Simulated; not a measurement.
Candidate structures and what became of them. C2H7OSi, drawn as C[Si](C)O. Multiplicity 2 throughout.

Start A:

```xyz
11

C      1.5671    -0.4199     0.1663
Si    -0.0044     0.5419     0.6304
C     -1.6175    -0.3811     0.1944
O      0.1112     1.9135    -0.2765
H      2.4229    -0.1101     0.7542
H      1.4252    -1.4859     0.3154
H      1.8076    -0.2501    -0.8803
H     -2.4829     0.2157     0.4820
H     -1.6907    -1.3337     0.7133
H     -1.6891    -0.5816    -0.8713
H      0.1504     1.8910    -1.2279
```
Charge 0, spin multiplicity 2.

Level of theory: PBE0/def2-TZVP, unrestricted as run.

```json
[
 {"": "A", "start": "torsions set: C1-Si2-C3-H8 = 180 deg, C1-Si2-O4-H11 = 60 deg", "first stationary point": "minimum", "final structure": "same bonds", "point group; torsions C1-Si2-C3-H8, C1-Si2-O4-H11 (°)": "C1; 180, -59", "ΔE (kcal/mol)": "0.0"},
 {"": "B", "start": "torsions set: C1-Si2-C3-H8 = 180 deg, C1-Si2-O4-H11 = 180 deg", "first stationary point": "minimum", "final structure": "same bonds", "point group; torsions C1-Si2-C3-H8, C1-Si2-O4-H11 (°)": "C1; -179, 180", "ΔE (kcal/mol)": "0.0"},
 {"": "C", "start": "reference geometry (rough xTB geometry)", "first stationary point": "minimum", "final structure": "same bonds", "point group; torsions C1-Si2-C3-H8, C1-Si2-O4-H11 (°)": "C1; -58, 180", "ΔE (kcal/mol)": "0.0"},
 {"": "D", "start": "torsions set: C1-Si2-C3-H8 = 0 deg, C1-Si2-O4-H11 = 180 deg", "first stationary point": "minimum", "final structure": "same bonds", "point group; torsions C1-Si2-C3-H8, C1-Si2-O4-H11 (°)": "C1; -58, 180", "ΔE (kcal/mol)": "0.0"},
 {"": "E", "start": "torsions set: C1-Si2-C3-H8 = 0 deg, C1-Si2-O4-H11 = 90 deg", "first stationary point": "minimum", "final structure": "same bonds", "point group; torsions C1-Si2-C3-H8, C1-Si2-O4-H11 (°)": "C1; -58, 180", "ΔE (kcal/mol)": "0.0"}
]
```

ΔE is the electronic energy of the final structure above the lowest one found. Bonds are judged by distance (1.2 times the sum of covalent radii, 1.32 for bridging hydrogen, 1.5 where pieces are held stiffly; atoms across a flat four-ring of two O, N, S or halogen bridges, and doubly bridged s-block atoms, are not joined). These are local relaxations, not a global search.
